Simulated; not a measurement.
```xyz
9

Cl    1.233   -2.434    0.714
C     1.412   -1.147   -0.405
C     0.592   -0.103   -0.451
O    -0.459    0.049    0.373
As   -1.470    1.540    0.164
H     2.245   -1.231   -1.085
H     0.774    0.674   -1.192
H    -1.528    1.857    1.655
H    -2.799    0.795    0.227
```

Charge 0, multiplicity 1.

(1) List the ωB97M-V/def2-TZVPP orbital energies in eV. (Estimate.)

## Answers

(1) The program gave: Occupied: -11605.97, -2771.83, -1474.02, -1315.31, -1315.28, -1315.25, -527.02, -283.26, -282.50, -262.19, -199.73, -199.51, -199.50, -196.45, -142.62, -142.50, -142.39, -49.00, -48.95, -48.86, -48.78, -48.73, -32.18, -26.80, -23.46, -21.01, -18.41, -16.92, -15.61, -14.81, -14.02, -12.87, -12.58, -11.82, -10.91, -10.30, -8.67. Lowest empty: 0.99, 2.17, 2.50, 2.76, 3.58, 3.91, 4.60, 6.13.

Wall times of runs on this molecule (9 atoms): B97M-V/def2-TZVPP single point, 10 s; wB97M-V/def2-TZVPP single point, 13 s. They ran on 4 threads (processor not recorded). The program was a development build.
